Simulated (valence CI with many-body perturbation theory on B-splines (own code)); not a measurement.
# E1 transitions of No⁶⁹⁺

Computed by configuration interaction combined with many-body perturbation theory (CI+MBPT): five valence electrons over a frozen Dirac-Fock core [Ar] 3d10, a basis of 9 s, 9 p, 8 d, 6 f, 3 g, 1 h functions for each j, with the one-electron correlation potential Σ1 (screened to all orders), the two-electron term Σ2, the three-electron term Σ3, Breit, model QED; selected single and double excitations, second order for the rest (own B-spline code, finite nucleus).

The last digits are not significant, and no measured levels were compared; by estimate large intervals hold to a few tenths of a per cent, small ones and those within an open d or f shell to about a per cent. Among the levels kept, up to 550 cm⁻¹ of a level comes from second order outside the variational space, and about a tenth of that is noise between levels of different J, which matters for small intervals.

Lines 151 to 200 of 227 in falling wavelength, among levels below 1217.9 eV, chosen from the strongest by gf and those to the six lowest levels. Wavelengths and rates use the calculated energies. Electric multipoles are in the length gauge, E1 and E2 with the static RPA response of the core. Weak lines are less certain than strong ones. Lines between different terms over intervals too small for the method are left out, as are lines whose strength nearly cancels. Where a level lies close to another of its J and parity, the split of strength between their lines is uncertain. The highest levels of a list are the least certain.

Levels are named by their leading jj configuration (3d3/2^4 stands for four electrons in 3d with j = 3/2), which in mixed levels can hold well under half, so a name can repeat and another be missing. Letters in brackets count levels of one name in rising energy.

```
λ vac (Å)                               Upper                               Lower   A (s⁻¹)  log gf  Branch %
    30.87  (4s^2 4p1/2 4p3/2 4f5/2) J=7/2 [b]  (4s^2 4p1/2 4p3/2 4d3/2) J=5/2 [a]  2.98e+11   -0.47       3.4
    30.86  (4s^2 4p1/2 4p3/2 4f5/2) J=3/2 [a]  (4s^2 4p1/2 4p3/2 4d3/2) J=1/2 [a]  9.05e+11   -0.29      66.6
    30.85  (4s^2 4p1/2 4p3/2 4f5/2) J=3/2 [a]  (4s^2 4p1/2 4p3/2 4d3/2) J=3/2 [a]  1.15e+11   -1.18       8.4
    30.80  (4s^2 4p1/2 4p3/2 4f5/2) J=5/2 [b]  (4s^2 4p1/2 4p3/2 4d3/2) J=3/2 [a]  1.90e+11   -0.79       1.7
    30.68  (4s^2 4p1/2 4p3/2 4f5/2) J=5/2 [b]  (4s^2 4p1/2 4p3/2 4d3/2) J=5/2 [a]  1.48e+11   -0.90       1.3
    30.61  (4s 4p1/2^2 4p3/2 4d5/2) J=3/2 [b]          (4s 4p1/2^2 4p3/2^2) J=5/2  5.80e+10   -1.49       0.8
    30.43      (4s^2 4p1/2 4p3/2 4f5/2) J=9/2      (4s^2 4p1/2 4p3/2 4d3/2) J=7/2  2.16e+12    0.48      99.8
    30.32  (4s 4p1/2^2 4p3/2 4d5/2) J=5/2 [b]          (4s 4p1/2^2 4p3/2^2) J=5/2  8.81e+10   -1.14       1.2
    30.06  (4s^2 4p1/2 4d3/2 4d5/2) J=3/2 [b]  (4s^2 4p1/2 4p3/2 4d3/2) J=3/2 [a]  6.54e+10   -1.45       0.4
    29.69  (4s^2 4p1/2 4p3/2 4f5/2) J=5/2 [c]  (4s^2 4p1/2 4p3/2 4d3/2) J=5/2 [a]  1.07e+11   -1.07       0.9
    29.65  (4s^2 4p1/2 4p3/2 4f5/2) J=3/2 [b]  (4s^2 4p1/2 4p3/2 4d3/2) J=3/2 [a]  1.18e+11   -1.21       1.3
    27.58  (4s^2 4p1/2 4p3/2 4f5/2) J=5/2 [a]          (4s 4p1/2^2 4p3/2^2) J=3/2  5.26e+10   -1.44       2.4
    26.57  (4s^2 4p1/2 4p3/2 4f5/2) J=5/2 [c]          (4s 4p1/2^2 4p3/2^2) J=3/2  5.33e+10   -1.47       0.4
    20.69  (4s 4p1/2^2 4p3/2 4d3/2) J=5/2 [a]          (4s^2 4p1/2^2 4d5/2) J=5/2  9.21e+08   -3.45       0.6
    20.66  (4s 4p1/2^2 4p3/2 4d3/2) J=3/2 [a]          (4s^2 4p1/2^2 4d5/2) J=5/2  9.39e+07   -4.62       0.0
    20.39      (4s 4p1/2^2 4p3/2 4d3/2) J=7/2          (4s^2 4p1/2^2 4d5/2) J=5/2  7.11e+10   -1.45      46.1
    19.91  (4s 4p1/2^2 4p3/2 4d3/2) J=3/2 [b]          (4s^2 4p1/2^2 4d5/2) J=5/2  9.64e+09   -2.64       0.2
    19.68  (4s 4p1/2^2 4p3/2 4d3/2) J=5/2 [b]          (4s^2 4p1/2^2 4d5/2) J=5/2  7.24e+09   -2.60       0.1
    18.13          (4s^2 4p1/2 4d3/2^2) J=5/2          (4s^2 4p1/2^2 4d5/2) J=5/2  7.86e+07   -4.63       0.0
    17.26  (4s 4p1/2^2 4p3/2 4d3/2) J=5/2 [a]          (4s^2 4p1/2^2 4d3/2) J=3/2  3.97e+10   -1.97      26.4
    17.24  (4s 4p1/2^2 4p3/2 4d5/2) J=5/2 [a]          (4s^2 4p1/2^2 4d5/2) J=5/2  1.25e+12   -0.47      56.9
    17.24  (4s 4p1/2^2 4p3/2 4d3/2) J=3/2 [a]          (4s^2 4p1/2^2 4d3/2) J=3/2  3.01e+11   -1.27      65.6
    17.23  (4s 4p1/2^2 4p3/2 4d3/2) J=1/2 [a]          (4s^2 4p1/2^2 4d3/2) J=3/2  1.04e+10   -3.03       9.0
    17.22          (4s^2 4p1/2 4d3/2^2) J=3/2          (4s^2 4p1/2^2 4d5/2) J=5/2  7.84e+10   -1.86       0.3
    17.19          (4s 4p1/2^2 4p3/2^2) J=5/2          (4s^2 4p1/2^2 4p3/2) J=3/2  1.86e+12   -0.31      96.5
    17.16                (4s^2 4p3/2^3) J=3/2          (4s^2 4p1/2^2 4d5/2) J=5/2  6.82e+09   -2.92       0.6
    17.07  (4s 4p1/2^2 4p3/2 4d5/2) J=7/2 [a]          (4s^2 4p1/2^2 4d5/2) J=5/2  3.90e+11   -0.87      22.4
    17.00  (4s 4p1/2^2 4p3/2 4d5/2) J=3/2 [a]          (4s^2 4p1/2^2 4d5/2) J=5/2  7.52e+11   -0.89      19.5
    16.83  (4s 4p1/2^2 4p3/2 4d5/2) J=7/2 [b]          (4s^2 4p1/2^2 4d5/2) J=5/2  5.89e+12    0.30      85.7
    16.72  (4s 4p1/2^2 4p3/2 4d3/2) J=3/2 [b]          (4s^2 4p1/2^2 4d3/2) J=3/2  4.61e+12   -0.11      95.6
    16.63          (4s 4p1/2^2 4p3/2^2) J=1/2          (4s^2 4p1/2^2 4p3/2) J=3/2  4.66e+12   -0.41      98.1
    16.59          (4s 4p1/2^2 4p3/2^2) J=3/2          (4s^2 4p1/2^2 4p3/2) J=3/2  8.61e+12    0.15      98.4
    16.56  (4s 4p1/2^2 4p3/2 4d5/2) J=3/2 [b]          (4s^2 4p1/2^2 4d5/2) J=5/2  5.49e+12   -0.04      79.9
    16.55  (4s 4p1/2^2 4p3/2 4d3/2) J=5/2 [b]          (4s^2 4p1/2^2 4d3/2) J=3/2  9.49e+12    0.37      98.4
    16.53  (4s 4p1/2^2 4p3/2 4d3/2) J=1/2 [b]          (4s^2 4p1/2^2 4d3/2) J=3/2  7.64e+12   -0.20      97.4
    16.47  (4s 4p1/2^2 4p3/2 4d5/2) J=5/2 [b]          (4s^2 4p1/2^2 4d5/2) J=5/2  4.78e+12    0.07      67.3
    15.63      (4s^2 4p1/2 4d3/2 4d5/2) J=7/2          (4s^2 4p1/2^2 4d5/2) J=5/2  2.99e+08   -4.06       0.0
    15.57      (4s^2 4p1/2 4d3/2 4d5/2) J=5/2          (4s^2 4p1/2^2 4d5/2) J=5/2  4.23e+11   -1.03      28.3
    15.57  (4s^2 4p1/2 4p3/2 4d3/2) J=5/2 [a]          (4s^2 4p1/2^2 4p3/2) J=3/2  8.55e+09   -2.73      19.4
    15.54  (4s^2 4p1/2 4p3/2 4d3/2) J=3/2 [a]          (4s^2 4p1/2^2 4p3/2) J=3/2  8.16e+11   -0.93      91.7
    15.53  (4s^2 4p1/2 4p3/2 4d3/2) J=1/2 [a]          (4s^2 4p1/2^2 4p3/2) J=3/2  2.61e+09   -3.72       6.1
    15.48  (4s^2 4p1/2 4d3/2 4d5/2) J=3/2 [a]          (4s^2 4p1/2^2 4d5/2) J=5/2  1.69e+11   -1.62      10.3
    15.44          (4s^2 4p1/2 4d3/2^2) J=5/2          (4s^2 4p1/2^2 4d3/2) J=3/2  6.86e+12    0.17      98.6
    15.13  (4s^2 4p1/2 4p3/2 4f5/2) J=5/2 [a]          (4s^2 4p1/2^2 4d5/2) J=5/2  9.46e+11   -0.71      42.4
    15.13  (4s^2 4p1/2 4p3/2 4f5/2) J=7/2 [a]          (4s^2 4p1/2^2 4d5/2) J=5/2  4.15e+12    0.06      76.4
    15.11  (4s^2 4p1/2 4p3/2 4f5/2) J=7/2 [b]          (4s^2 4p1/2^2 4d5/2) J=5/2  8.26e+12    0.35      95.0
    15.08  (4s^2 4p1/2 4p3/2 4f5/2) J=3/2 [a]          (4s^2 4p1/2^2 4d5/2) J=5/2  2.65e+11   -1.44      19.6
    15.06  (4s^2 4p1/2 4p3/2 4f5/2) J=5/2 [b]          (4s^2 4p1/2^2 4d5/2) J=5/2  1.06e+13    0.34      93.2
    14.96  (4s^2 4p1/2 4p3/2 4d3/2) J=5/2 [b]          (4s^2 4p1/2^2 4p3/2) J=3/2  1.74e+13    0.54      99.9
    14.90          (4s^2 4p1/2 4d3/2^2) J=1/2          (4s^2 4p1/2^2 4d3/2) J=3/2  1.66e+13    0.04      99.3
```

Run time: the run behind this needed 7 min of wall time on one thread of Arm Neoverse N1. The host was shared with other jobs.
